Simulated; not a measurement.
The numbers below are computed, except where a source is named.
Cf+, 97 electrons, occupied as [Hg] 5f(up 5, down 5) 7s2 6p(up 2.75, down 2.25) (fractional occupations, a model configuration). Code: a radial shooting solver on a logarithmic mesh with Libxc functionals. Model: scalar-relativistic Kohn-Sham, r2SCAN, spin-polarised, spherical densities, finite nucleus; meta-GGA in the generalised Kohn-Sham scheme; Fermi nuclear charge, rms radius 5.84 fm (estimated from 0.836 A^(1/3) + 0.57 fm).

Unscreened Slater integrals over Kohn-Sham orbitals (hartree). They are taken over the spin-up orbitals.

\begin{tabular}{lr}
integral & value \\ \hline
F0(7s,7s) & 0.26276 \\
F0(7s,5f) & 0.33147 \\
G3(7s,5f) & 0.019048 \\
F0(7s,6p) & 0.32064 \\
G1(7s,6p) & 0.032533 \\
F0(5f,5f) & 0.78905 \\
F2(5f,5f) & 0.38728 \\
F4(5f,5f) & 0.25148 \\
F6(5f,5f) & 0.18416 \\
F0(5f,6p) & 0.62567 \\
F2(5f,6p) & 0.27457 \\
G2(5f,6p) & 0.18102 \\
G4(5f,6p) & 0.13309 \\
F0(6p,6p) & 0.55426 \\
F2(6p,6p) & 0.30272 \\
\end{tabular}

Derived for the open shells (J is the average intra-shell exchange parameter used in DFT+U). 5f: F4/F2 = 0.649, F6/F2 = 0.476, J = (286 F2 + 195 F4 + 250 F6)/6435 = 0.03199 hartree. 6p: J = F2/5 = 0.06054 hartree.

The run behind this took 0.36 s on one thread (processor not recorded).
